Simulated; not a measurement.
Several starts with the same atoms were relaxed. FH3O2Si2, drawn as F[SiH]1O[SiH2]O1. Multiplicity 1 throughout.

Start A:

```xyz
8

F      2.2568    -0.6551     0.8258
Si     1.0887     0.3925     0.2069
O      0.3073    -0.2909    -1.1590
Si    -1.1356    -0.3531    -0.2310
O     -0.3524     0.3293     1.1357
H      1.5532     1.7674    -0.0312
H     -2.1638     0.5497    -0.7706
H     -1.5543    -1.7399     0.0235
```
Charge 0, spin multiplicity 1.

Calculation: PBE0/def2-TZVP, restricted as run.

```
                                     start                                                                         first stationary point  final structure  point group  ΔE (kcal/mol)
-  ---------------------------------------  ---------------------------------------------------------------------------------------------  ---------------  -----------  -------------
A      force-field geometry of the drawing                                                                                        minimum       same bonds           Cs            0.0
B  unrefined distance-geometry conformer 1                                                                                        minimum       same bonds           Cs            0.0
C  unrefined distance-geometry conformer 4                                                                                        minimum       same bonds           Cs            0.0
D  unrefined distance-geometry conformer 2                                                                                        minimum       same bonds           Cs            0.0
E     flat 2D drawing with 0.05 A of noise                                                                                        minimum       same bonds           Cs            0.0
F  unrefined distance-geometry conformer 3                                                                                        minimum       same bonds           Cs            0.0
G    flat 2D drawing taken as the geometry  saddle of order 2 (Cs; mode on H; against the end: sorted bond angles differing by up to 64°)       same bonds           Cs            0.0
```

A symmetric start tends to keep its symmetry and may stop on a saddle point; such points were followed down their imaginary modes. ΔE is the electronic energy of the final structure above the lowest one found. Bonds are judged by distance (1.2 times the sum of covalent radii, 1.32 for bridging hydrogen, 1.5 where pieces are held stiffly; atoms across a flat four-ring of two O, N, S or halogen bridges, and doubly bridged s-block atoms, are not joined). These are local relaxations, not a global search. Ring puckers were sampled by these starts alone.
